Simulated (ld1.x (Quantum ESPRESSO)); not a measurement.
**PBE PAW dataset for Mo (Z = 42), scalar-relativistic all-electron reference.**

* Element: Mo (Z = 42)
* Generator: ld1.x (Quantum ESPRESSO) 7.5
* Type: PAW
* Functional: PBE
* Relativity: scalar-relativistic
* Frozen core: [Kr]
* Valence charge: 6
* Reference configuration: 4d6 5s0 5p0
* Partial waves: 5s (bound, empty): rcut 2.70, rcutus 3.20 bohr; 5s channel at 0.2 Ry: rcut 2.70, rcutus 3.20 bohr; 5p (bound, empty): rcut 3.20, rcutus 4.35 bohr; 5p channel at 1.55 Ry: rcut 3.20, rcutus 4.35 bohr; 4d (bound): rcut 1.95, rcutus 2.25 bohr; 4d channel at 1.35 Ry: rcut 1.95, rcutus 2.25 bohr
* Local potential: all-electron potential smoothed inside 2.10 bohr (lloc = -1)
* Core correction: Bessel-smoothed model core inside 1.40 bohr
* Augmentation charge: BESSEL, radius 1.95 bohr

Calculated quality:

* Cutoffs needed: 18 Ry and 35 Ry (the cutoffs (Ry, on a coarse ladder) from which the occupation-weighted sum of valence levels, in a spherical-Bessel basis at the reference potential, stays within 10 and 1 mRy of its value at 400 Ry)
* Ghost test: ghost state, extra bound levels that the all-electron valence spectrum of the same l lacks: s at -19.1 eV; a true bound ghost makes a file unfit for plane-wave use (spherical-Bessel basis up to 400 Ry, 20 bohr box)
* Largest excitation error: -725 meV (all-electron minus pseudo) for 4d3 5s0 5p0, out of 7 test configurations
* Lowest eigenvalue of the overlap operator: 0.27 (s channel)

Generation and tests took about 2.9 s on one core of a shared server CPU.
